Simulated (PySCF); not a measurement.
## Simulated characterisation data

Method: geometry from PBE0-D3(BJ)/def2-SVP, shielding tensors at PBE0/pcSseg-1 (GIAO), J: B3LYP/pcJ-1 (spin–dipole term left out of most H,H and C,H couplings), in PySCF (averaged over atoms made equivalent by symmetry, fast rotation or ring inversion, a single conformation, isolated molecule, non-relativistic).

Chemical shifts δ = σref − σ; TMS for 1H (σref 31.27), 13C (σref 184.41), all at this level. Multiplet labels drop J under 1 Hz and among equivalent protons, and merge close values. Unscaled 3J(H,H) run several per cent high. Where no couplings were computed, multiplicities follow the n + 1 count of equivalent neighbours, and m marks all less simple cases (inequivalent or close neighbours, rings, F or P nearby). Acid and N–H amide carbonyl carbons lie up to 10 ppm further downfield in solution (hydrogen bonding). Shifts are as computed. Against solution values, carbons near 30 ppm lie about +2 ppm off and those near 130 ppm about +4 ppm. Of 246 compounds with measured shifts, 49 miss one by over three times the rms of a fit or turn the order of signals round; such compounds aren't used in these exercises. OH and NH positions are gas-phase values without hydrogen bonding to other molecules.

Compound 1 (C₅H₄O₃). 1H NMR (600 MHz, computed): δ 7.58 (d, J = 2.1 Hz, 1H), 7.33 (d, J = 3.9 Hz, 1H), 6.64 (dd, J = 3.9, 2.1 Hz, 1H), 5.53 (br s, 1H). 13C{1H} NMR (computed): δ 159.8 (C), 151.3 (CH), 146.8 (C), 124.6 (CH), 117.0 (CH). Structure: SMILES O=C(O)c1ccco1.

Compound 2 (C₆H₁₂O₂). 1H NMR (600 MHz, computed): δ 1.94 (s, 3H), 1.42 (s, 9H). 13C{1H} NMR (computed): δ 174.2 (C), 77.8 (C), 28.4 (CH3), 23.8 (CH3). Structure: `CC(=O)OC(C)(C)C`.

Wall time of the runs: PBE0/pcSseg-1 NMR shielding (2 runs, 12 to 20 atoms), 12 to 24 s each; B3LYP/pcJ-1 indirect spin-spin coupling (12 atoms), 22 s. They ran on one thread (processor not recorded). Each time covers all that its run computed.
